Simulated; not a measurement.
Consider the ligand exchange at the Si–O bond: `[SiH3]O[CH2][ZnH]` + `C=C[SiH2]O` → `C=C[SiH2]O[SiH3]` + `O[CH2][ZnH]`.

Isolated molecules relaxed with PBE0-D4/def2-TZVP; ΔE leaves out vibrations. CCSD(T)/CBS is the MP2 limit (def2-TZVPP, def2-QZVPP) plus CCSD(T) − MP2 in def2-TZVPP, frozen cores. Functionals use def2-TZVPP. HSE06 is defined as in plane-wave codes. Scalar relativity is left out up to krypton. Each species was taken in one conformer, which may not be the lowest.

Is it downhill or uphill in electronic energy at CCSD(T)/CBS, and by how much? (An estimate is asked.)

The program gave: Downhill: ΔE = -2.4 kcal/mol.

What do these levels give: r2SCAN-D4, r2SCAN0-D4, HSE06-D4, BHLYP-D4, ωB97X-V, ωB97M-V, revPBE, PBE0, r2SCAN0, HSE06, CCSD(T)/def2-TZVPP, MP2/def2-QZVPP? (An estimate is asked.)

Computed: r2SCAN-D4 -2.4, r2SCAN0-D4 -2.5, HSE06-D4 -2.4, BHLYP-D4 -3.2, ωB97X-V -2.1, ωB97M-V -2.0, revPBE -2.0, PBE0 -2.1, r2SCAN0 -2.3, HSE06 -2.1, CCSD(T)/def2-TZVPP -1.8, MP2/def2-QZVPP -1.9 kcal/mol.

Largest T1 diagnostic among the species: 0.014.

In def2-TZVPP, CCSD(T) changes the Hartree–Fock value by +1.1 kcal/mol (the triples alone add +0.2 kcal/mol) and MP2 by +1.4 kcal/mol. At CCSD(T), def2-SVP lies +1.0 kcal/mol from the extrapolated value and def2-TZVPP +0.5 kcal/mol. Leaving LDA and LC-ωPBE aside and taking each functional with its dispersion term where it has one, the values, not all of them listed here, spread over 1.3 kcal/mol, from BHLYP-D4 to PBE-QIDH.

Wall-clock times of runs on species here (7 to 13 atoms): LC-wPBE/def2-TZVPP single point (3 runs), 2.6 to 3.5 s each; r2SCAN-D4/def2-TZVPP single point (4 runs), 4.3 to 10 s each; wB97M-V/def2-TZVPP single point (4 runs), 11 to 23 s each; CCSD(T)/def2-TZVPP single point (2 runs), 2.8 to 4.2 min each. They ran on 2 to 4 threads of Arm Neoverse V1 or Arm Neoverse V2 (where recorded). Some hosts were shared with other jobs. The program was a development build.
